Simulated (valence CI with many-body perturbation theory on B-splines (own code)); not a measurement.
E1 line list for Mt CV

Level of theory: valence CI with perturbative core correlation (CI+MBPT): three valence electrons over a frozen Dirac-Fock core [He], a basis of 11 s, 11 p, 10 d, 8 f, 5 g, 2 h functions for each j, with the one-electron correlation potential Σ1, the two-electron term Σ2, the three-electron term Σ3, Breit, model QED; selected CI, second order for the rest, scaled by the run's own slope (own B-spline code, finite nucleus).

The last digits are not significant, and no measured levels were compared; by estimate large intervals hold to a few tenths of a per cent, small ones and those within an open d or f shell to about a per cent.

Lines 151 to 200 of 542 in falling wavelength, among levels below 44796 eV, chosen from the strongest by gf and those to the six lowest levels. Wavelengths and rates use the calculated energies. Electric multipoles are in the length gauge, E1 and E2 with the static RPA response of the core. Weak lines are less certain than strong ones. Lines between different terms over intervals too small for the method are left out, as are lines whose strength nearly cancels. The highest levels of a list are the least certain.

Levels are named by their leading jj configuration (3d3/2^4 stands for four electrons in 3d with j = 3/2), which in mixed levels can hold well under half, so a name can repeat and another be missing. Letters in brackets count levels of one name in rising energy.

```csv
λ vac (Å),Upper,Lower,A (s⁻¹),S (a.u.)
4.035,(2s 2p1/2 3p3/2) J=3/2 [b],(2s 2p1/2 3s) J=3/2,4.89e+13,6.34e-03
4.034,(2s 2p3/2 3p3/2) J=3/2 [b],(2s 2p3/2 3s) J=1/2,6.06e+13,7.85e-03
4.024,(2s 2p3/2 3p3/2) J=1/2 [b],(2s 2p3/2 3s) J=1/2,8.86e+13,5.70e-03
4.007,(2s 2p3/2 3p3/2) J=5/2 [a],(2s 2p3/2 3s) J=5/2,5.98e+13,1.14e-02
4.000,(2p1/2 2p3/2 3p3/2) J=1/2 [b],(2p1/2 2p3/2 3s) J=3/2 [b],8.07e+13,5.09e-03
3.755,(2s 2p1/2 5p3/2) J=3/2 [b],(2s 2p1/2 4d5/2) J=5/2 [b],3.01e+13,3.14e-03
3.753,(2p1/2^2 5p3/2) J=3/2,(2p1/2^2 4d5/2) J=5/2,3.57e+13,3.72e-03
3.752,(2s 2p1/2 5p3/2) J=3/2 [a],(2s 2p1/2 4d5/2) J=5/2 [a],3.56e+13,3.71e-03
3.751,(2s^2 5p3/2) J=3/2,(2s^2 4d5/2) J=5/2,3.52e+13,3.67e-03
3.749,(2s 2p1/2 5p3/2) J=5/2,(2s 2p1/2 4d5/2) J=7/2,3.17e+13,4.95e-03
3.657,(2s 2p1/2 5g7/2) J=5/2,(2s 2p1/2 4f7/2) J=5/2,1.64e+13,2.38e-03
3.656,(2p1/2^2 5g7/2) J=7/2,(2p1/2^2 4f7/2) J=7/2,1.80e+13,3.48e-03
3.656,(2s 2p1/2 5g7/2) J=7/2 [b],(2s 2p1/2 4f7/2) J=7/2 [b],1.57e+13,3.03e-03
3.656,(2s 2p1/2 5g7/2) J=7/2 [a],(2s 2p1/2 4f7/2) J=7/2 [a],1.80e+13,3.47e-03
3.655,(2s^2 5g7/2) J=7/2,(2s^2 4f7/2) J=7/2,1.80e+13,3.47e-03
3.654,(2s 2p1/2 5g7/2) J=9/2,(2s 2p1/2 4f7/2) J=9/2,1.71e+13,4.13e-03
3.619,(2s 2p1/2 5g9/2) J=7/2,(2s 2p1/2 4f7/2) J=5/2,4.84e+14,9.05e-02
3.617,(2p1/2^2 5g9/2) J=9/2,(2p1/2^2 4f7/2) J=7/2,5.15e+14,1.20e-01
3.617,(2s 2p1/2 5g9/2) J=9/2 [b],(2s 2p1/2 4f7/2) J=7/2 [b],4.90e+14,1.14e-01
3.617,(2s 2p1/2 5g9/2) J=7/2,(2s 2p1/2 4f7/2) J=7/2 [b],3.20e+13,5.98e-03
3.617,(2s 2p1/2 5g9/2) J=9/2 [a],(2s 2p1/2 4f7/2) J=7/2 [a],5.15e+14,1.20e-01
3.616,(2s^2 5g9/2) J=9/2,(2s^2 4f7/2) J=7/2,5.15e+14,1.20e-01
3.615,(2s 2p1/2 5g9/2) J=11/2,(2s 2p1/2 4f7/2) J=9/2,5.15e+14,1.44e-01
3.615,(2s 2p1/2 5g9/2) J=9/2 [b],(2s 2p1/2 4f7/2) J=9/2,2.56e+13,5.97e-03
3.587,(2p1/2^2 5f5/2) J=5/2,(2p1/2^2 4d5/2) J=5/2,2.15e+13,2.93e-03
3.583,(2s 2p1/2 5f5/2) J=5/2 [a],(2s 2p1/2 4d5/2) J=5/2 [a],2.12e+13,2.88e-03
3.580,(2s 2p1/2 5f5/2) J=7/2,(2s 2p1/2 4d5/2) J=7/2,2.00e+13,3.62e-03
3.578,(2s^2 5f5/2) J=5/2,(2s^2 4d5/2) J=5/2,2.12e+13,2.87e-03
3.532,(2s 2p1/2 5g7/2) J=5/2,(2s 2p1/2 4f5/2) J=3/2,4.57e+14,5.97e-02
3.530,(2s 2p1/2 5g7/2) J=7/2 [b],(2s 2p1/2 4f5/2) J=5/2 [b],4.72e+14,8.20e-02
3.530,(2s 2p1/2 5g7/2) J=5/2,(2s 2p1/2 4f5/2) J=5/2 [b],5.63e+13,7.34e-03
3.530,(2p1/2^2 5g7/2) J=7/2,(2p1/2^2 4f5/2) J=5/2,5.14e+14,8.93e-02
3.530,(2s 2p1/2 5g7/2) J=7/2 [a],(2s 2p1/2 4f5/2) J=5/2 [a],5.14e+14,8.93e-02
3.529,(2s^2 5g7/2) J=7/2,(2s^2 4f5/2) J=5/2,5.13e+14,8.91e-02
3.528,(2s 2p1/2 5g7/2) J=9/2,(2s 2p1/2 4f5/2) J=7/2,5.14e+14,1.11e-01
3.528,(2s 2p1/2 5g7/2) J=7/2 [b],(2s 2p1/2 4f5/2) J=7/2,4.23e+13,7.33e-03
3.524,(2s 2p1/2 5f7/2) J=5/2,(2s 2p1/2 4d5/2) J=3/2,2.78e+14,3.60e-02
3.523,(2p1/2^2 5f7/2) J=7/2,(2p1/2^2 4d5/2) J=5/2,3.14e+14,5.42e-02
3.521,(2s 2p1/2 5f7/2) J=7/2 [b],(2s 2p1/2 4d5/2) J=5/2 [b],2.85e+14,4.92e-02
3.521,(2s 2p1/2 5f7/2) J=5/2,(2s 2p1/2 4d5/2) J=5/2 [b],3.36e+13,4.34e-03
3.519,(2s 2p1/2 5f7/2) J=7/2 [a],(2s 2p1/2 4d5/2) J=5/2 [a],3.10e+14,5.34e-02
3.516,(2s 2p1/2 5f7/2) J=9/2,(2s 2p1/2 4d5/2) J=7/2,3.13e+14,6.73e-02
3.516,(2s 2p1/2 5f7/2) J=7/2 [b],(2s 2p1/2 4d5/2) J=7/2,2.55e+13,4.37e-03
3.515,(2s^2 5f7/2) J=7/2,(2s^2 4d5/2) J=5/2,3.09e+14,5.30e-02
3.439,(2p1/2^2 5d3/2) J=3/2,(2p1/2^2 4p3/2) J=3/2,3.34e+13,2.68e-03
3.434,(2s 2p1/2 5d3/2) J=5/2,(2s 2p1/2 4p3/2) J=5/2,2.86e+13,3.42e-03
3.433,(2s 2p1/2 5d3/2) J=3/2 [a],(2s 2p1/2 4p3/2) J=3/2 [a],3.24e+13,2.59e-03
3.427,(2s^2 5d3/2) J=3/2,(2s^2 4p3/2) J=3/2,3.32e+13,2.64e-03
3.333,(2s 2p1/2 5f5/2) J=3/2,(2s 2p1/2 4d3/2) J=1/2,2.23e+14,1.63e-02
3.331,(2s 2p1/2 5f5/2) J=5/2 [b],(2s 2p1/2 4d3/2) J=3/2 [b],2.45e+14,2.68e-02
```

Run time: the calculation behind this took 42 s of wall time on one thread of AMD EPYC 9R45 (Zen 5). The host was shared, so the time is rough.
